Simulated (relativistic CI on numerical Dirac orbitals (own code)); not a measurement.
**Fr¹⁴⁺: q coefficients and field-shift factors**

Calculated at this level of theory: Dirac-Coulomb-Breit CI, orbitals from a KLI potential per configuration, derivatives by finite differences, unscaled Slater integrals, QED left out (own radial code, finite nucleus).

Configurations in the expansion (outside the closed core [Kr] 4d10 4f14 5p6): 5s2.5d5, 5s2.5d4.5f, 5s2.5d4.6s, 5s.5d6, 5d7, 5s2.5d3.6s2, 5s2.5d2.5f.6s2. Double excitations out of closed p, d and f shells are left out; levels of such configurations are missing from the list, as are those of other unlisted configurations, and high levels can miss mixing partners.

With x = (α/α₀)² − 1 an excitation energy changes as ω = ω₀ + qx; K = 2q/ω₀ is the relative enhancement. Terms are leading LS components, so labels can repeat. The field-shift factor is F = δν/δ⟨r²⟩ for the transition from the lowest level.

Lowest level 5s2.5d5 6S_5/2.

```
          Level  ω₀ (cm⁻¹)  q (cm⁻¹)  F (GHz/fm²)
 5s2.5d5 6S_5/2    32597.5     28340         3.28
 5s2.5d5 4G_7/2    52509.5     32990         3.93
 5s2.5d5 4D_3/2    53766.1     33390         3.51
5s2.5d5 4G_11/2    56592.4     34190         4.18
 5s2.5d5 4G_9/2    61850.1     37510         4.47
 5s2.5d5 4D_5/2    63739.0     43360         4.88
 5s2.5d5 4P_1/2    66469.9     42190         4.76
 5s2.5d5 2F_7/2    74763.1     36510         3.84
 5s2.5d5 2D_5/2    84288.4     65950         7.52
 5s2.5d5 2D_3/2    91526.6     48620         6.77
 5s2.5d5 4D_7/2    93601.9     75650         7.79
5s2.5d5 2I_11/2    96620.4     76670         8.43
 5s2.5d5 4G_9/2    99963.2     74190         8.09
 5s2.5d5 4D_1/2   101199.2     80940         8.71
 5s2.5d5 4P_3/2   104885.4     80670         8.53
5s2.5d5 2I_13/2   106131.4     78450         8.84
 5s2.5d5 2F_5/2   108533.8     77410         8.71
 5s2.5d5 2H_9/2   118447.8     78700         8.75
 5s2.5d5 2G_7/2   121583.7     78520         9.12
 5s2.5d5 4F_5/2   123040.0     79420         9.35
 5s2.5d5 2D_3/2   128084.1     75730         6.47
 5s2.5d5 2S_1/2   133832.1     78290         8.79
 5s2.5d5 2F_7/2   133955.1     81530         10.2
```

At this charge energies of transitions that change n are usually good to better than 1 %, and those within a shell (Δn = 0) to a few per cent. Terms inside the open d or f shell come out 10 to 20 % too wide with unscaled integrals. Levels and lines within the n = 5 or 6 shells can be off by up to 10 % or somewhat more, and those that change n by about 2 %, since core polarisation is missing.

(1) Which transition from the lowest level has the largest |K|?

Results:

(1) 5s2.5d5 6S_5/2 at 32597.5 cm⁻¹, K = 1.74.
